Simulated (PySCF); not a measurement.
## Db⁶⁹⁺: ionisation energy

Db⁶⁹⁺ [Kr] (1S) → Db⁷⁰⁺ [Ar] 3d10 4s2 4p5 (2P), as a difference of total energies. All numbers are calculated (PySCF 2.14, scalar relativity by spin-free X2C-1e, in an uncontracted even-tempered set (17 s from 12 bohr⁻², ratio 2.5; 14 p from 16 bohr⁻², ratio 2.5; 7 d from 29 bohr⁻², ratio 2.5; 4 f from 78 bohr⁻², ratio 2.7; 4 g from 120 bohr⁻², ratio 2.7)). Correlated levels: outer shells: [Ne] frozen; virtual orbitals above 40 to 60 times the deepest correlated orbital energy dropped. The calculations carry no spin-orbit coupling.

| method | ionisation energy (eV) |
| --- | --- |
| UHF | 5440.2 |
| LDA | 5441.7 |
| PBE | 5441.0 |
| PBE0 | 5441.3 |
| r2SCAN | 5442.2 |
| B2PLYP | 5441.6 |
| M06 | 5440.4 |
| MP2 (outer shells) | 5442.0 |
| SCS-MP2 (outer shells) | 5441.7 |

A first-order spin-orbit estimate (lowest level to lowest level, LS coupling) adds -179.1 eV.

Breit and QED terms and the two-electron picture change are absent.

For comparison: 5260 ± 50 eV (theoretical estimate listed by NIST; NIST Atomic Spectra Database, ionization energies).
